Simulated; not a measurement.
# Nudged elastic band run: F2H5W

The input (input.yaml):

```yaml
crystal:
  periodic: [false, false, false]
  atoms:
    - { symbol: W, position_ang: [0.112407, -0.039306, 1.041037] }
    - { symbol: F, position_ang: [-1.764482, 0.073922, 1.384708] }
    - { symbol: H, position_ang: [1.210706, 0.231554, -0.253292] }
    - { symbol: H, position_ang: [0.161097, 1.536682, 0.410461] }
    - { symbol: H, position_ang: [-0.709695, 0.252517, -0.835817] }
    - { symbol: H, position_ang: [0.746933, -1.41728, 0.247844] }
    - { symbol: H, position_ang: [-0.778397, -0.543746, -0.753811] }
    - { symbol: F, position_ang: [1.021431, -0.094344, 2.678869] }
magnetization:
  spin_polarized: true
  initial_magnetization: 1
basis:
  gaussian: { orbitals: def2-SVP }
hamiltonian:
  xc: blyp
neb:
  order_check: false
  images: 7
  f_tol: 0.05
  max_iterations: 59
  final_atoms:
    - { symbol: W, position_ang: [0.62392733, -0.20891094, 0.19455872] }
    - { symbol: F, position_ang: [-0.05423524, 1.24759302, -0.77438173] }
    - { symbol: H, position_ang: [2.23180164, -0.45702782, -0.29570375] }
    - { symbol: H, position_ang: [-2.12472829, 1.48949272, 1.23816029] }
    - { symbol: H, position_ang: [-2.09788784, 1.09530684, 1.89571598] }
    - { symbol: H, position_ang: [-0.54897917, -1.43998071, 0.24019849] }
    - { symbol: H, position_ang: [0.99051524, -1.66410609, -0.62021204] }
    - { symbol: F, position_ang: [0.97958632, -0.06236803, 2.04166305] }
  initial_path:
    images:
      - { positions_ang: [[0.112407, -0.039306, 1.041037], [-1.764482, 0.073922, 1.384708], [1.210706, 0.231554, -0.253292], [0.161097, 1.536682, 0.410461], [-0.709695, 0.252517, -0.835817], [0.746933, -1.41728, 0.247844], [-0.778397, -0.543746, -0.753811], [1.021431, -0.094344, 2.678869]] }
      - { positions_ang: [[0.0818869, -0.03222621, 0.78083239], [-1.3154155, 0.06446628, 1.56335132], [1.33273697, 0.21962961, -0.19944295], [0.06950168, 1.57688807, 0.29928506], [-0.96181541, 0.13793022, -0.61727951], [0.60668413, -1.49283, 0.19455298], [-0.59470499, -0.42019763, -0.99511168], [0.78112623, -0.05366134, 2.89381139]] }
      - { positions_ang: [[0.0513668, -0.02514643, 0.52062779], [-0.866349, 0.05501056, 1.74199464], [1.45476793, 0.20770521, -0.1455939], [-0.02209365, 1.61709414, 0.18810911], [-1.21393583, 0.02334344, -0.39874202], [0.46643526, -1.56837999, 0.14126197], [-0.41101298, -0.29664925, -1.23641236], [0.54082146, -0.01297868, 3.10875378]] }
      - { positions_ang: [[0.02084671, -0.01806664, 0.26042318], [-0.4172825, 0.04555484, 1.92063796], [1.5767989, 0.19578082, -0.09174485], [-0.11368897, 1.65730021, 0.07693317], [-1.46605624, -0.09124335, -0.18020453], [0.32618639, -1.64392999, 0.08797095], [-0.22732098, -0.17310088, -1.47771304], [0.30051669, 0.02770398, 3.32369616]] }
      - { positions_ang: [[-0.00967339, -0.01098685, 0.00021858], [0.031784, 0.03609912, 2.09928127], [1.69882987, 0.18385643, -0.0378958], [-0.2052843, 1.69750628, -0.03424277], [-1.71817665, -0.20583013, 0.03833296], [0.18593752, -1.71947998, 0.03467993], [-0.04362897, -0.0495525, -1.71901372], [0.06021192, 0.06838664, 3.53863855]] }
      - { positions_ang: [[0.14872679, -0.06046787, 0.04880361], [0.01027919, 0.33897259, 1.38086552], [1.83207281, 0.02363537, -0.10234779], [-0.6851453, 1.64550289, 0.28385799], [-1.81310445, 0.11945411, 0.50267871], [0.00220835, -1.64960517, 0.08605957], [0.21490709, -0.4531909, -1.4443133], [0.29005552, 0.03569797, 3.16439468]] }
      - { positions_ang: [[0.30712697, -0.10994889, 0.09738865], [-0.01122562, 0.64184607, 0.66244977], [1.96531576, -0.13658569, -0.16679977], [-1.1650063, 1.5934995, 0.60195876], [-1.90803225, 0.44473836, 0.96702447], [-0.18152082, -1.57973035, 0.13743921], [0.47344314, -0.8568293, -1.16961288], [0.51989912, 0.00300931, 2.7901508]] }
      - { positions_ang: [[0.46552715, -0.15942992, 0.14597368], [-0.03273043, 0.94471955, -0.05596598], [2.0985587, -0.29680675, -0.23125176], [-1.64486729, 1.54149611, 0.92005952], [-2.00296004, 0.7700226, 1.43137022], [-0.36525, -1.50985553, 0.18881885], [0.73197919, -1.26046769, -0.89491246], [0.74974272, -0.02967936, 2.41590693]] }
      - { positions_ang: [[0.62392733, -0.20891094, 0.19455872], [-0.05423524, 1.24759302, -0.77438173], [2.23180164, -0.45702782, -0.29570375], [-2.12472829, 1.48949272, 1.23816029], [-2.09788784, 1.09530684, 1.89571598], [-0.54897917, -1.43998071, 0.24019849], [0.99051524, -1.66410609, -0.62021204], [0.97958632, -0.06236803, 2.04166305]] }
```

Run as:

```bash
$ dft run input.yaml --threads 2 --pin off --max-ram 3072MiB --backend cpu --events-out ev --progress --plain --runs-dir out
```

Output, in part (warnings, iteration lines, the closing report on the highest movable image, with atoms numbered from 0):

```
NEB end point (image 0): max|allowed force component| = 2.750e-2 eV/Å (the criterion of neb.relax_end_points is 1.000e-2)
NEB end point (image 8): max|allowed force component| = 3.289e-2 eV/Å (the criterion of neb.relax_end_points is 1.000e-2)
NEB iter   1: max|band force component| = 2.595e2 eV/Å  barrier→ = 79.8377 eV  barrier← = 79.8220 eV  Δτ_max = 0.2000 Å  (3587 SCF iters)
NEB iter   2: max|band force component| = 8.120e1 eV/Å  barrier→ = 29.6045 eV  barrier← = 29.5888 eV  Δτ_max = 0.2000 Å  (619 SCF iters)
NEB iter   3: max|band force component| = 5.159e1 eV/Å  barrier→ = 18.6903 eV  barrier← = 18.6746 eV  Δτ_max = 0.2000 Å  (392 SCF iters)
NEB iter   4: max|band force component| = 2.596e1 eV/Å  barrier→ = 11.8879 eV  barrier← = 11.8722 eV  Δτ_max = 0.2000 Å  (324 SCF iters)
NEB iter   5: max|band force component| = 1.223e1 eV/Å  barrier→ = 7.3125 eV  barrier← = 7.2968 eV  Δτ_max = 0.2000 Å  (348 SCF iters)
NEB iter   6: max|band force component| = 7.843e0 eV/Å  barrier→ = 7.0358 eV  barrier← = 7.0201 eV  Δτ_max = 0.2000 Å  (369 SCF iters)
NEB iter   7: max|band force component| = 4.232e0 eV/Å  barrier→ = 6.4630 eV  barrier← = 6.4473 eV  Δτ_max = 0.2000 Å  (370 SCF iters)
NEB iter   8: max|band force component| = 3.202e0 eV/Å  barrier→ = 6.5002 eV  barrier← = 6.4846 eV  Δτ_max = 0.2000 Å  (338 SCF iters)
NEB iter   9: max|band force component| = 3.801e0 eV/Å  barrier→ = 6.4605 eV  barrier← = 6.4448 eV  Δτ_max = 0.2000 Å  (402 SCF iters)
NEB iter  10: max|band force component| = 1.079e1 eV/Å  barrier→ = 6.1731 eV  barrier← = 6.1575 eV  Δτ_max = 0.1012 Å  (326 SCF iters)
NEB iter  11: max|band force component| = 6.472e0 eV/Å  barrier→ = 5.9433 eV  barrier← = 5.9276 eV  Δτ_max = 0.2000 Å  (318 SCF iters)
NEB iter  12: max|band force component| = 2.849e0 eV/Å  barrier→ = 5.6368 eV  barrier← = 5.6211 eV  Δτ_max = 0.2000 Å  (372 SCF iters)
NEB iter  13: max|band force component| = 3.725e0 eV/Å  barrier→ = 4.6884 eV  barrier← = 4.6727 eV  Δτ_max = 0.1006 Å  (336 SCF iters)
NEB iter  14: max|band force component| = 3.497e0 eV/Å  barrier→ = 3.9382 eV  barrier← = 3.9225 eV  Δτ_max = 0.2000 Å  (282 SCF iters)
NEB iter  15: max|band force component| = 3.750e0 eV/Å  barrier→ = 2.5658 eV  barrier← = 2.5501 eV  Δτ_max = 0.2000 Å  (293 SCF iters)
NEB iter  16: max|band force component| = 1.218e0 eV/Å  barrier→ = 1.5508 eV  barrier← = 1.5351 eV  Δτ_max = 0.1005 Å  (273 SCF iters)
NEB iter  17: max|band force component| = 1.124e0 eV/Å  barrier→ = 1.2820 eV  barrier← = 1.2663 eV  Δτ_max = 0.2000 Å  (254 SCF iters)
NEB iter  18: max|band force component| = 1.610e0 eV/Å  barrier→ = 0.8859 eV  barrier← = 0.8702 eV  Δτ_max = 0.1985 Å  (251 SCF iters)
NEB iter  19: max|band force component| = 2.272e0 eV/Å  barrier→ = 0.6504 eV  barrier← = 0.6347 eV  Δτ_max = 0.0993 Å  (245 SCF iters)
NEB iter  20: max|band force component| = 1.196e0 eV/Å  barrier→ = 0.4451 eV  barrier← = 0.4294 eV  Δτ_max = 0.1988 Å  (248 SCF iters)
NEB iter  21: max|band force component| = 9.111e-1 eV/Å  barrier→ = 0.3456 eV  barrier← = 0.3299 eV  Δτ_max = 0.2000 Å  (263 SCF iters)
NEB iter  22: max|band force component| = 8.074e-1 eV/Å  barrier→ = 0.3771 eV  barrier← = 0.3614 eV  Δτ_max = 0.1985 Å  (263 SCF iters)
NEB iter  23: max|band force component| = 7.714e-1 eV/Å  barrier→ = 0.3979 eV  barrier← = 0.3822 eV  Δτ_max = 0.1987 Å  (258 SCF iters)
NEB iter  24: max|band force component| = 6.139e-1 eV/Å  barrier→ = 0.4235 eV  barrier← = 0.4078 eV  Δτ_max = 0.2000 Å  (257 SCF iters)
NEB iter  25: max|band force component| = 3.368e-1 eV/Å  barrier→ = 0.4435 eV  barrier← = 0.4278 eV  CI = image 1  Δτ_max = 0.1981 Å  (261 SCF iters)
NEB iter  26: max|band force component| = 3.665e-1 eV/Å  barrier→ = 0.4350 eV  barrier← = 0.4193 eV  CI = image 1  Δτ_max = 0.0993 Å  (251 SCF iters)
NEB iter  27: max|band force component| = 2.038e-1 eV/Å  barrier→ = 0.4257 eV  barrier← = 0.4100 eV  CI = image 1  Δτ_max = 0.0993 Å  (239 SCF iters)
NEB iter  28: max|band force component| = 1.850e-1 eV/Å  barrier→ = 0.4196 eV  barrier← = 0.4039 eV  CI = image 1  Δτ_max = 0.0990 Å  (243 SCF iters)
NEB iter  29: max|band force component| = 1.214e-1 eV/Å  barrier→ = 0.4135 eV  barrier← = 0.3978 eV  CI = image 1  Δτ_max = 0.0940 Å  (241 SCF iters)
NEB iter  30: max|band force component| = 1.538e-1 eV/Å  barrier→ = 0.4073 eV  barrier← = 0.3916 eV  CI = image 1  Δτ_max = 0.0469 Å  (241 SCF iters)
NEB iter  31: max|band force component| = 9.001e-2 eV/Å  barrier→ = 0.4040 eV  barrier← = 0.3883 eV  CI = image 1  Δτ_max = 0.0469 Å  (244 SCF iters)
NEB iter  32: max|band force component| = 8.861e-2 eV/Å  barrier→ = 0.4017 eV  barrier← = 0.3861 eV  CI = image 1  Δτ_max = 0.0470 Å  (241 SCF iters)
NEB iter  33: max|band force component| = 6.121e-2 eV/Å  barrier→ = 0.4008 eV  barrier← = 0.3851 eV  CI = image 1  Δτ_max = 0.0469 Å  (232 SCF iters)
NEB iter  34: max|band force component| = 6.080e-2 eV/Å  barrier→ = 0.4002 eV  barrier← = 0.3845 eV  CI = image 1  Δτ_max = 0.0468 Å  (238 SCF iters)
NEB iter  35: max|band force component| = 9.782e-2 eV/Å  barrier→ = 0.4000 eV  barrier← = 0.3843 eV  CI = image 1  Δτ_max = 0.0234 Å  (238 SCF iters)
NEB iter  36: max|band force component| = 3.901e-2 eV/Å  barrier→ = 0.3999 eV  barrier← = 0.3842 eV  CI = image 1  Δτ_max = 0.0000 Å  (530 SCF iters)
Total energy: -7335.42318348 eV, -269.5718298643 hartree
Atom 0 at     0.141275    -0.061438     0.941132 Å, force     0.009959    -0.005772     0.008869 eV/Å
Atom 1 at    -1.582768     0.414334     1.624690 Å, force    -0.002400    -0.001582    -0.001647 eV/Å
Atom 2 at     1.368979     0.706327    -0.002866 Å, force     0.000979    -0.000034    -0.001958 eV/Å
Atom 3 at    -0.484494     1.297447    -0.185887 Å, force    -0.002218    -0.003411    -0.004661 eV/Å
Atom 4 at    -0.603512     0.526287    -0.687249 Å, force    -0.000537     0.006959    -0.001002 eV/Å
Atom 5 at     0.297985    -1.682210     0.453796 Å, force    -0.000631     0.002228     0.000800 eV/Å
Atom 6 at    -0.323523    -0.653802    -0.670815 Å, force    -0.001653     0.001120     0.003506 eV/Å
Atom 7 at     1.186057    -0.546947     2.447198 Å, force    -0.003498     0.000492    -0.003907 eV/Å
Dipole moment:    -0.092715     0.123530    -0.290764 e Å
```

The run converged. The profile has 3 maxima (images 1, 3, 6) with wells between them (images 2, 4): this band takes more than one step, which may be the mechanism or a detour left from its start path. A structure lower than the last end lies on the path between it and the top, so the climb from that side starts below the end, which may itself be a saddle point or a shallow side well. A vibrational analysis at the climbing image gives one clearly imaginary mode, 421i cm⁻¹: a first-order saddle point.

Final band (atoms are numbered from 1 in the order of the input):

| image | path coordinate (Å) | energy (kJ/mol) | W1–H4 (Å) | W1–H5 (Å) | H5–H7 (Å) |
| --- | --- | --- | --- | --- | --- |
| 0 | 0.00 | 0.0 | 1.70 | 2.07 | 0.80 |
| 1 | 1.51 | 38.6 | 1.87 | 1.88 | 1.21 |
| 2 | 3.62 | 0.4 | 2.08 | 2.06 | 2.22 |
| 3 | 5.73 | 4.8 | 3.84 | 3.60 | 2.65 |
| 4 | 7.83 | 3.6 | 3.86 | 4.18 | 4.05 |
| 5 | 9.94 | 3.9 | 4.64 | 4.97 | 5.67 |
| 6 | 12.04 | 4.3 | 5.90 | 6.19 | 7.47 |
| 7 | 14.15 | 2.0 | 4.12 | 4.81 | 6.17 |
| 8 | 16.25 | 1.5 | 3.40 | 3.46 | 4.85 |

The run took 13 min on 2 threads of Arm Neoverse V2 (shared host), peak memory 0.21 GiB.
